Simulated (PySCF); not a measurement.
B(H)(OH)(OiPr), C3H9BO2, SMILES C(C)(C)OBO (GFN2-xTB optimised geometry):

```
15

B      0.916     1.011     0.000
H      0.370     2.054     0.000
O      2.261     1.011     0.000
H      2.645     0.132     0.000
O      0.266    -0.171     0.000
C     -1.141    -0.311     0.000
C     -1.564    -1.055     1.265
C     -1.562    -1.068    -1.259
H     -1.603     0.688    -0.006
H     -1.105    -2.040     1.286
H     -2.645    -1.165     1.290
H     -1.244    -0.504     2.146
H     -1.239    -0.527    -2.144
H     -1.104    -2.054    -1.267
H     -2.643    -1.177    -1.285
```

Method: PySCF with PBE0/def2-TZVP.

Problem. What are the frontier orbital energies and the dipole moment?

Solution. HOMO-2 -9.88 eV, HOMO-1 -8.88 eV, HOMO -8.43 eV, LUMO 0.99 eV, LUMO+1 1.14 eV; dipole moment 1.98 D.

On the same geometry PBE/def2-TZVP in PySCF gives HOMO-2 -8.32 eV, HOMO-1 -7.35 eV, HOMO -6.93 eV, LUMO 0.04 eV, LUMO+1 0.35 eV; dipole moment 1.95 D.

Meta-Löwdin charges at PBE0/def2-TZVP: B1 0.33, H2 -0.02, O3 -0.51, H4 0.35, O5 -0.40, C6 0.15, C7 -0.36, C8 -0.36, H9 0.09, H10 0.12, H11 0.12, H12 0.12, H13 0.12, H14 0.12, H15 0.12.
